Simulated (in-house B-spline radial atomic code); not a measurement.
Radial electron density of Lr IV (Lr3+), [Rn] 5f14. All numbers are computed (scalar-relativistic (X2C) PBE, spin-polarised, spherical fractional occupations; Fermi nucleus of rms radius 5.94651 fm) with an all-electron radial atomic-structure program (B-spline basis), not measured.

One-electron X2C: radii and densities carry no picture-change correction, so inner-shell <1/r> comes out high (for 1s by about 2 % at Z = 33, 5 % at 54, 10 % at 75, 30 % at 118) and <r> low.

Columns: r (bohr), 4πr²n(r) (electrons per bohr), bar.

```
0.000194    13.43 ###
0.000241    17.24 ####
  0.0003    21.94 #####
0.000372    27.54 ######
0.000462    34.36 #######
0.000574    42.57 #########
0.000713    52.31 ###########
0.000886    63.75 #############
  0.0011    76.88 ################
 0.00137    91.88 ###################
  0.0017      108 #######################
 0.00211    124.8 ##########################
 0.00262    141.3 ##############################
 0.00325    155.9 #################################
 0.00404    166.9 ###################################
 0.00502    172.3 ####################################
 0.00623    170.7 ####################################
 0.00774      162 ##################################
 0.00961    148.9 ###############################
  0.0119      137 #############################
  0.0148    133.6 ############################
  0.0184    145.3 ##############################
  0.0229    171.3 ####################################
  0.0284      199 ##########################################
  0.0353    210.4 ############################################
  0.0438      196 #########################################
  0.0545    170.5 ####################################
  0.0677    166.2 ###################################
   0.084    190.7 ########################################
   0.104    205.8 ###########################################
    0.13      176 #####################################
   0.161    137.9 #############################
     0.2    141.2 ##############################
   0.248    155.6 #################################
   0.309    123.6 ##########################
   0.383    74.44 ################
   0.476    57.06 ############
   0.591    57.22 ############
   0.734    47.17 ##########
   0.912    32.25 #######
    1.13    21.41 ####
    1.41    13.01 ###
    1.75    6.423 #
    2.17    2.314 
     2.7   0.5549 
    3.35  0.08546 
    4.16 0.007398 
    5.17 0.0003312
```

On this grid the curve has 5 maxima, near 0.00502, 0.0353, 0.104, 0.248, 0.591 bohr.

The 6p down radial function P(r) = rR(r), positive near the nucleus:

```
r (bohr)         P
  0.0003  0.001262
0.000462  0.002174
0.000713  0.003772
  0.0011  0.006617
  0.0017   0.01177
 0.00262   0.02097
 0.00404   0.03724
 0.00623   0.06466
 0.00961    0.1067
  0.0148    0.1589
  0.0229    0.1944
  0.0353    0.1474
  0.0545  -0.04046
   0.084   -0.2451
    0.13  -0.09961
     0.2    0.3161
   0.309   0.08622
   0.476   -0.5037
   0.734   0.05359
    1.13    0.9108
    1.75    0.7709
     2.7    0.2441
    4.16   0.02519
```

Cost: the run behind this took 0.51 s (wall time) on one thread (processor not recorded).
